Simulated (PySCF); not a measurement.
PySCF job for C3H6N2Si, SMILES [SiH2]1C=NCN=C1, PBE/def2-TZVP. Geometry: B3LYP-D3(BJ)/def2-SVP. This is a generated structure with no PubChem entry under its InChIKey; it may be hypothetical. The values are those of a single conformer.

```python
import numpy as np
from pyscf import gto, scf, dft, lo
from pyscf.data import radii
from pyscf.prop.polarizability import rks as pol

mol = gto.M(
    atom='''
    C    -0.00000000    1.44329002   -0.23970936
    N     0.00000000    1.28799345    1.02717722
    C    -0.00000000   -0.00000001    1.68547229
    N     0.00000000   -1.28799345    1.02717719
    C    -0.00000000   -1.44329002   -0.23970939
    Si   -0.00000000    0.00000001   -1.46397329
    H     0.00000000    2.49172011   -0.59155038
    H     0.86984871   -0.00000002    2.36910918
    H    -0.86984871   -0.00000002    2.36910918
    H     0.00000000   -2.49172010   -0.59155042
    H    -1.20912358    0.00000002   -2.33814681
    H     1.20912359    0.00000002   -2.33814680
    ''',
    basis='def2-TZVP',
    charge=0,
    spin=0,
    symmetry=True,
    max_memory=1600,
    verbose=4,
)
mf = dft.RKS(mol, xc='pbe').density_fit(auxbasis='def2-universal-jkfit')
mf.grids.level = 3
mf.conv_tol = 1e-10
mf.max_cycle = 100
mf.kernel()
mf.analyze()

# [left out here: the lines that compute and print the populations, bond orders and multipoles]
```

Program output:

```
PySCF version 2.14.0

[INPUT] verbose = 4
[INPUT] num. atoms = 12
[INPUT] num. electrons = 52
[INPUT] charge = 0
[INPUT] spin (= nelec alpha-beta = 2S) = 0
[INPUT] symmetry True subgroup None
[INPUT] Mole.unit = angstrom
[INPUT] Symbol           X                Y                Z      unit          X                Y                Z       unit  Magmom
[INPUT]  1 C      0.000000000000   1.443290020000  -0.239709360000 AA    0.000000000000   2.727422856118  -0.452985039895 Bohr   0.0
[INPUT]  2 N      0.000000000000   1.287993450000   1.027177220000 AA    0.000000000000   2.433954870734   1.941083627192 Bohr   0.0
[INPUT]  3 C      0.000000000000  -0.000000010000   1.685472290000 AA    0.000000000000  -0.000000018897   3.185081018644 Bohr   0.0
[INPUT]  4 N      0.000000000000  -1.287993450000   1.027177190000 AA    0.000000000000  -2.433954870734   1.941083570500 Bohr   0.0
[INPUT]  5 C      0.000000000000  -1.443290020000  -0.239709390000 AA    0.000000000000  -2.727422856118  -0.452985096587 Bohr   0.0
[INPUT]  6 Si     0.000000000000   0.000000010000  -1.463973290000 AA    0.000000000000   0.000000018897  -2.766508571778 Bohr   0.0
[INPUT]  7 H      0.000000000000   2.491720110000  -0.591550380000 AA    0.000000000000   4.708668586971  -1.117868207082 Bohr   0.0
[INPUT]  8 H      0.869848710000  -0.000000020000   2.369109180000 AA    1.643775831706  -0.000000037795   4.476967509393 Bohr   0.0
[INPUT]  9 H     -0.869848710000  -0.000000020000   2.369109180000 AA   -1.643775831706  -0.000000037795   4.476967509393 Bohr   0.0
[INPUT] 10 H      0.000000000000  -2.491720100000  -0.591550420000 AA    0.000000000000  -4.708668568074  -1.117868282671 Bohr   0.0
[INPUT] 11 H     -1.209123580000   0.000000020000  -2.338146810000 AA   -2.284912416954   0.000000037795  -4.418457109925 Bohr   0.0
[INPUT] 12 H      1.209123590000   0.000000020000  -2.338146800000 AA    2.284912435851   0.000000037795  -4.418457091028 Bohr   0.0

nuclear repulsion = 274.109006857029
[...]
MO #214 (B2 #60), energy= 5.34453381676943 occ= 0
MO #215 (A1 #80), energy= 5.36926888100649 occ= 0
MO #216 (A1 #81), energy= 5.40043526679075 occ= 0
MO #217 (B2 #61), energy= 5.5071406431277 occ= 0
MO #218 (A1 #82), energy= 5.68121127820996 occ= 0
MO #219 (B2 #62), energy= 5.80534662258621 occ= 0
MO #220 (B1 #47), energy= 6.02647906841298 occ= 0
MO #221 (B2 #63), energy= 6.36403582681882 occ= 0
MO #222 (A1 #83), energy= 6.4153143789065 occ= 0
MO #223 (A1 #84), energy= 11.332045107733 occ= 0
MO #224 (A1 #85), energy= 22.1798190601003 occ= 0
MO #225 (B2 #64), energy= 22.1804512396657 occ= 0
MO #226 (A1 #86), energy= 22.245304529442 occ= 0
MO #227 (A1 #87), energy= 32.0232595163885 occ= 0
MO #228 (B2 #65), energy= 32.0661403610978 occ= 0
 ** Mulliken pop on meta-lowdin orthogonal AOs  **
 ** Mulliken pop  **
pop of  0 C 1s            1.99986
pop of  0 C 2s            1.07051
pop of  0 C 3s            0.00426
pop of  0 C 4s            0.00138
pop of  0 C 5s            0.00018
pop of  0 C 2px           0.92377
pop of  0 C 2py           1.15348
pop of  0 C 2pz           1.01448
pop of  0 C 3px           0.00231
pop of  0 C 3py           0.00314
pop of  0 C 3pz           0.00850
pop of  0 C 4px           0.00030
pop of  0 C 4py           0.00052
pop of  0 C 4pz           0.00258
pop of  0 C 3dxy          0.00051
pop of  0 C 3dyz          0.00333
pop of  0 C 3dz^2         0.00164
pop of  0 C 3dxz          0.00118
pop of  0 C 3dx2-y2       0.00175
pop of  0 C 4dxy          0.00019
pop of  0 C 4dyz          0.00038
pop of  0 C 4dz^2         0.00053
pop of  0 C 4dxz          0.00014
pop of  0 C 4dx2-y2       0.00028
pop of  0 C 4f-3          0.00047
pop of  0 C 4f-2          0.00001
pop of  0 C 4f-1          0.00044
pop of  0 C 4f+0          0.00086
pop of  0 C 4f+1          0.00016
pop of  0 C 4f+2          0.00053
pop of  0 C 4f+3          0.00017
pop of  1 N 1s            1.99989
pop of  1 N 2s            1.39835
pop of  1 N 3s            0.00952
pop of  1 N 4s            0.00049
pop of  1 N 5s            0.00005
pop of  1 N 2px           1.07479
pop of  1 N 2py           1.38549
pop of  1 N 2pz           1.30679
pop of  1 N 3px           0.00180
pop of  1 N 3py           0.00783
pop of  1 N 3pz           0.00680
pop of  1 N 4px           0.00024
pop of  1 N 4py           0.00043
pop of  1 N 4pz           0.00044
pop of  1 N 3dxy          0.00069
pop of  1 N 3dyz          0.00128
pop of  1 N 3dz^2         0.00382
pop of  1 N 3dxz          0.00172
pop of  1 N 3dx2-y2       0.00248
pop of  1 N 4dxy          0.00010
pop of  1 N 4dyz          0.00010
pop of  1 N 4dz^2         0.00019
pop of  1 N 4dxz          0.00005
pop of  1 N 4dx2-y2       0.00022
pop of  1 N 4f-3          0.00010
pop of  1 N 4f-2          0.00005
pop of  1 N 4f-1          0.00029
pop of  1 N 4f+0          0.00081
pop of  1 N 4f+1          0.00008
pop of  1 N 4f+2          0.00022
pop of  1 N 4f+3          0.00002
pop of  2 C 1s            1.99986
pop of  2 C 2s            1.00170
pop of  2 C 3s            0.00368
pop of  2 C 4s            0.00141
pop of  2 C 5s            0.00014
pop of  2 C 2px           1.13727
pop of  2 C 2py           0.84721
pop of  2 C 2pz           1.03094
pop of  2 C 3px           0.00324
pop of  2 C 3py           0.01446
pop of  2 C 3pz           0.00389
pop of  2 C 4px           0.00028
pop of  2 C 4py           0.00174
pop of  2 C 4pz           0.00058
pop of  2 C 3dxy          0.00155
pop of  2 C 3dyz          0.00314
pop of  2 C 3dz^2         0.00215
pop of  2 C 3dxz          0.00209
pop of  2 C 3dx2-y2       0.00234
pop of  2 C 4dxy          0.00000
pop of  2 C 4dyz          0.00014
pop of  2 C 4dz^2         0.00020
pop of  2 C 4dxz          0.00008
pop of  2 C 4dx2-y2       0.00051
pop of  2 C 4f-3          0.00013
pop of  2 C 4f-2          0.00001
pop of  2 C 4f-1          0.00011
pop of  2 C 4f+0          0.00004
pop of  2 C 4f+1          0.00010
pop of  2 C 4f+2          0.00177
pop of  2 C 4f+3          0.00006
pop of  3 N 1s            1.99989
pop of  3 N 2s            1.39835
pop of  3 N 3s            0.00952
pop of  3 N 4s            0.00049
pop of  3 N 5s            0.00005
pop of  3 N 2px           1.07479
pop of  3 N 2py           1.38549
pop of  3 N 2pz           1.30679
pop of  3 N 3px           0.00180
pop of  3 N 3py           0.00783
pop of  3 N 3pz           0.00680
pop of  3 N 4px           0.00024
pop of  3 N 4py           0.00043
pop of  3 N 4pz           0.00044
pop of  3 N 3dxy          0.00069
pop of  3 N 3dyz          0.00128
pop of  3 N 3dz^2         0.00382
pop of  3 N 3dxz          0.00172
pop of  3 N 3dx2-y2       0.00248
pop of  3 N 4dxy          0.00010
pop of  3 N 4dyz          0.00010
pop of  3 N 4dz^2         0.00019
pop of  3 N 4dxz          0.00005
pop of  3 N 4dx2-y2       0.00022
pop of  3 N 4f-3          0.00010
pop of  3 N 4f-2          0.00005
pop of  3 N 4f-1          0.00029
pop of  3 N 4f+0          0.00081
pop of  3 N 4f+1          0.00008
pop of  3 N 4f+2          0.00022
pop of  3 N 4f+3          0.00002
pop of  4 C 1s            1.99986
pop of  4 C 2s            1.07051
pop of  4 C 3s            0.00426
pop of  4 C 4s            0.00138
pop of  4 C 5s            0.00018
pop of  4 C 2px           0.92377
pop of  4 C 2py           1.15348
pop of  4 C 2pz           1.01448
pop of  4 C 3px           0.00231
pop of  4 C 3py           0.00314
pop of  4 C 3pz           0.00850
pop of  4 C 4px           0.00030
pop of  4 C 4py           0.00052
pop of  4 C 4pz           0.00258
pop of  4 C 3dxy          0.00051
pop of  4 C 3dyz          0.00333
pop of  4 C 3dz^2         0.00164
pop of  4 C 3dxz          0.00118
pop of  4 C 3dx2-y2       0.00175
pop of  4 C 4dxy          0.00019
pop of  4 C 4dyz          0.00038
pop of  4 C 4dz^2         0.00053
pop of  4 C 4dxz          0.00014
pop of  4 C 4dx2-y2       0.00028
pop of  4 C 4f-3          0.00047
pop of  4 C 4f-2          0.00001
pop of  4 C 4f-1          0.00044
pop of  4 C 4f+0          0.00086
pop of  4 C 4f+1          0.00016
pop of  4 C 4f+2          0.00053
pop of  4 C 4f+3          0.00017
pop of  5 Si 1s           1.99998
pop of  5 Si 2s           1.99955
pop of  5 Si 3s           1.07244
pop of  5 Si 4s           0.00339
pop of  5 Si 5s           0.00028
pop of  5 Si 2px          1.99978
pop of  5 Si 2py          1.99978
pop of  5 Si 2pz          1.99978
pop of  5 Si 3px          0.87248
pop of  5 Si 3py          0.73224
pop of  5 Si 3pz          0.78758
pop of  5 Si 4px          0.00775
pop of  5 Si 4py          0.00649
pop of  5 Si 4pz          0.00764
pop of  5 Si 5px          0.00032
pop of  5 Si 5py          0.00109
pop of  5 Si 5pz          0.00102
pop of  5 Si 6px          0.00006
pop of  5 Si 6py          0.00010
pop of  5 Si 6pz          0.00010
pop of  5 Si 3dxy         0.00164
pop of  5 Si 3dyz         0.00579
pop of  5 Si 3dz^2        0.00171
pop of  5 Si 3dxz         0.00938
pop of  5 Si 3dx2-y2      0.00535
pop of  5 Si 4dxy         0.00019
pop of  5 Si 4dyz         0.00162
pop of  5 Si 4dz^2        0.00086
pop of  5 Si 4dxz         0.00243
pop of  5 Si 4dx2-y2      0.00198
pop of  5 Si 4f-3         0.00008
pop of  5 Si 4f-2         0.00000
pop of  5 Si 4f-1         0.00010
pop of  5 Si 4f+0         0.00018
pop of  5 Si 4f+1         0.00031
pop of  5 Si 4f+2         0.00150
pop of  5 Si 4f+3         0.00028
pop of  6 H 1s            0.87321
pop of  6 H 2s            0.00482
pop of  6 H 3s            0.00295
pop of  6 H 2px           0.00009
pop of  6 H 2py           0.00082
pop of  6 H 2pz           0.00012
pop of  7 H 1s            0.83783
pop of  7 H 2s            0.00550
pop of  7 H 3s            0.00295
pop of  7 H 2px           0.00048
pop of  7 H 2py           0.00030
pop of  7 H 2pz           0.00035
pop of  8 H 1s            0.83783
pop of  8 H 2s            0.00550
pop of  8 H 3s            0.00295
pop of  8 H 2px           0.00048
pop of  8 H 2py           0.00030
pop of  8 H 2pz           0.00035
pop of  9 H 1s            0.87321
pop of  9 H 2s            0.00482
pop of  9 H 3s            0.00295
pop of  9 H 2px           0.00009
pop of  9 H 2py           0.00082
pop of  9 H 2pz           0.00012
pop of  10 H 1s           1.06706
pop of  10 H 2s           0.00345
pop of  10 H 3s           0.00072
pop of  10 H 2px          0.00220
pop of  10 H 2py          0.00007
pop of  10 H 2pz          0.00108
pop of  11 H 1s           1.06706
pop of  11 H 2s           0.00345
pop of  11 H 3s           0.00072
pop of  11 H 2px          0.00220
pop of  11 H 2py          0.00007
pop of  11 H 2pz          0.00108
 [note: PySCF takes these on meta-Lowdin orbitals]
 ** Mulliken atomic charges  **
charge of    0C =     -0.19782
charge of    1N =     -0.20513
charge of    2C =     -0.06081
charge of    3N =     -0.20513
charge of    4C =     -0.19782
charge of    5Si =      0.47473
charge of    6H =      0.11798
charge of    7H =      0.15259
charge of    8H =      0.15259
charge of    9H =      0.11798
charge of   10H =     -0.07458
charge of   11H =     -0.07458
Dipole moment(X, Y, Z, Debye):  0.00000,  0.00000, -1.14391
Mulliken charges [-0.146  -0.1413 -0.0684 -0.1413 -0.146   0.1424  0.1208  0.1434  0.1434
  0.1208 -0.0139 -0.0139] spin [0. 0. 0. 0. 0. 0. 0. 0. 0. 0. 0. 0.]
lowdin charges [-0.3382  0.1177 -0.3698  0.1177 -0.3382  0.2811  0.1274  0.1547  0.1547
  0.1274 -0.0173 -0.0173] spin [0. 0. 0. 0. 0. 0. 0. 0. 0. 0. 0. 0.]
meta_lowdin charges [-0.1978 -0.2051 -0.0608 -0.2051 -0.1978  0.4747  0.118   0.1526  0.1526
  0.118  -0.0746 -0.0746] spin [0. 0. 0. 0. 0. 0. 0. 0. 0. 0. 0. 0.]
IAO charges [-0.2522 -0.2346 -0.0922 -0.2346 -0.2522  0.6121  0.1462  0.1836  0.1836
  0.1462 -0.1029 -0.1029] spin [0. 0. 0. 0. 0. 0. 0. 0. 0. 0. 0. 0.]
bond order C1-N2: Mayer 1.919, Wiberg (Lowdin) 2.293
bond order C1-C3: Mayer 0.039, Wiberg (Lowdin) 0.275
bond order N2-C3: Mayer 1.035, Wiberg (Lowdin) 1.402
bond order C3-N4: Mayer 1.035, Wiberg (Lowdin) 1.402
bond order C1-C5: Mayer 0.013, Wiberg (Lowdin) 0.106
bond order C3-C5: Mayer 0.039, Wiberg (Lowdin) 0.275
bond order N4-C5: Mayer 1.919, Wiberg (Lowdin) 2.293
bond order C1-Si6: Mayer 0.993, Wiberg (Lowdin) 1.113
bond order N2-Si6: Mayer 0.091, Wiberg (Lowdin) 0.233
bond order N4-Si6: Mayer 0.091, Wiberg (Lowdin) 0.233
bond order C5-Si6: Mayer 0.993, Wiberg (Lowdin) 1.113
bond order C1-H7: Mayer 0.920, Wiberg (Lowdin) 0.865
bond order C3-H8: Mayer 0.926, Wiberg (Lowdin) 0.835
bond order C3-H9: Mayer 0.926, Wiberg (Lowdin) 0.835
bond order C5-H10: Mayer 0.920, Wiberg (Lowdin) 0.865
bond order Si6-H11: Mayer 0.925, Wiberg (Lowdin) 0.909
bond order Si6-H12: Mayer 0.925, Wiberg (Lowdin) 0.909
dipole / D [ 0.      0.     -1.1439] traceless quadrupole (Buckingham) / D A [[ 0.9936  0.     -0.    ]
 [ 0.     -2.6354 -0.    ]
 [-0.     -0.      1.6417]]
ESP charges [ 0.4561 -0.781   0.9261 -0.781   0.4561 -0.199   0.0132 -0.0477 -0.0477
  0.0132 -0.0043 -0.0043]
Isotropic polarizability 76.020295158
Polarizability anisotropy 41.6614435849
```

Self-consistency was reached.

Cost: roughly 90 core-seconds.
